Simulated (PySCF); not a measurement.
Species: C6H12N (doublet state).
Geometry (GFN2-xTB, Å), atoms numbered from 1 in this order:
```xyz
19
C6H12N angstrom
C      2.567   -0.723   -0.967
C      1.503   -0.033   -0.143
N      1.786    0.686    0.903
C      0.165   -0.177   -0.517
C     -0.960    0.420    0.243
C     -1.679   -0.683    1.036
C     -1.946    1.110   -0.703
H      2.147   -1.209   -1.843
H      3.313    0.003   -1.292
H      3.072   -1.473   -0.358
H      2.781    0.728    1.111
H     -0.079   -0.776   -1.382
H     -0.546    1.144    0.949
H     -2.510   -0.259    1.592
H     -2.063   -1.447    0.362
H     -0.990   -1.148    1.736
H     -1.446    1.895   -1.265
H     -2.367    0.394   -1.406
H     -2.759    1.556   -0.135
```

The hyperfine couplings belong to this conformer and change with its torsions.

As a line formula: `[H]/N=C(\C)[CH]C(C)C` [radical].

Theory: PySCF, UKS B3LYP, pcH-1 on C H N, non-relativistic, mean-field spin-orbit, GIAO. The structure is a single GFN2-xTB conformer in the gas phase; no vibrational or solvent corrections. The geometry wasn't refined by DFT: couplings that depend on bond lengths, twists or pyramidal angles can differ widely from those at the functional's own minimum. No stability test was run, so a lower SCF solution isn't excluded.

Problem. Where do the isotropic ENDOR lines of N3, H12, H11, H8/H9/H10, H13 and H14 (×6) fall at 335.1 mT, to first order?

Solution. For S = 1/2 in fast tumbling each set of equivalent nuclei gives two lines, ν± = |νn ± a/2| to first order, with νn = g_N μN B/h and μN/h = 7.62259 MHz/T.

| nuclei | isotope | g_N | νn (MHz) | a_iso (MHz) | lower line (MHz) | upper line (MHz) |
| --- | --- | --- | --- | --- | --- | --- |
| N3 | 14N | 0.4038 | 1.03 | 16.17 | 7.05 | 9.12 |
| H12 | 1H | 5.5857 | 14.27 | -46.20 | 8.83 | 37.37 |
| H11 | 1H | 5.5857 | 14.27 | -32.13 | 1.80 | 30.33 |
| H8/H9/H10 | 1H | 5.5857 | 14.27 | -7.22 | 10.66 | 17.88 |
| H13 | 1H | 5.5857 | 14.27 | 6.44 | 11.05 | 17.49 |
| H14 (×6) | 1H | 5.5857 | 14.27 | 3.05 | 12.74 | 15.79 |

Problem. Which pairs are centred on the nuclear Larmor frequency, and which on half the coupling?

Solution. Centred on νn, since |a| < 2νn: H8/H9/H10, H13 and H14 (×6). Centred on |a|/2 and split by 2νn: N3, H12 and H11.

Problem. At what field would the lower line of N3 fall to zero frequency?

Solution. Where νn = |a|/2, that is B = 8.08 MHz/(0.4038 × 7.62259 MHz/T) = 2630 mT, as far as first order holds there.

Class means assume fast exchange of nuclei equivalent by connectivity; if that motion is slow, each nucleus keeps its own coupling. The six 1H nuclei of mean +3.1 MHz run from -2.1 to 15.9 MHz in the frozen geometry. The three 1H nuclei of mean -7.2 MHz run from -11.0 to -1.5 MHz in the frozen geometry.

Time: 87 s wall (grids of density and orbitals included); peak memory 1.1 GiB. Hardware: an Arm Neoverse V2 with one thread, no GPU, shared host.
